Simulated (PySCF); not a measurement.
**Hg(II) with different ligands**

Computed with PySCF 2.14.0, PBE0, def2-SVP on the ligands, density fitting, scalar-relativistic core potentials, no spin-orbit coupling, vacuum. The metal has def2-SVP with ECP60. Each complex is relaxed within the symmetry of a template of the same shape. Distances are means of the shortest metal–ligand contacts, charges and spins Mulliken's; removal energies are rigid, with the ligand's formal charge and no counterpoise, so too large; for an anion taken off a cation in vacuum most of it is the attraction of opposite charges, and multiply charged cations can part far more cheaply with an electron moved from ligand to metal. Ligands: MeCN acetonitrile.

```tsv
complex	point group	M–first ligand (Å)	charge on M (e)	HOMO–LUMO gap (eV)	removal of one first-named ligand (eV)	strongest infrared band, degenerate modes summed (cm⁻¹)	unstable modes (below −25 cm⁻¹)
[Hg(HCN)]2+	C∞v	2.037	1.58	5.60	5.01	2277	0
[Hg(CO)]2+	C∞v	2.136	1.56	7.39	3.59	2449	0
```

Task: Order these by the energy to remove one first-named ligand, lowest first.
A. [Hg(MeCN)]2+
B. [Hg(PH3)]2+
C. [Hg(H2CO)]2+
D. [Hg(NH3)]2+
E. [Hg(H2O)]2+

Result: E (4.40), C (4.97), A (6.12), D (6.20), B (7.63).

Task: What else do they give?

Result: 
```csv
complex,point group,M–first ligand (Å),charge on M (e),HOMO–LUMO gap (eV),removal of one first-named ligand (eV),"strongest infrared band, degenerate modes summed (cm⁻¹)",unstable modes (below −25 cm⁻¹)
[Hg(NH3)]2+,C3v,2.132,1.36,6.45,6.20,3437,0
[Hg(H2O)]2+,Cs,2.098,1.57,4.91,4.40,3552,0
[Hg(PH3)]2+,C3v,2.464,1.05,6.10,7.63,–,0
[Hg(H2CO)]2+,Cs,2.169,1.41,3.54,4.97,2935,0
[Hg(MeCN)]2+,C3v,2.002,1.51,3.89,6.12,–,0
```

Moved off a saddle point of the template and relaxed again: [Hg(H2O)]2+, [Hg(H2CO)]2+. One start shape was tried for each, so a minimum needn't be the lowest isomer.

Timing: 26 of the runs behind this (PySCF; inputs of 3 to 7 atoms) needed 0.1 to 33 s of wall time each (median 4.9 s), on 2 threads of various Arm Neoverse and Intel Xeon processors. The hosts were shared with other jobs, which can slow a run.
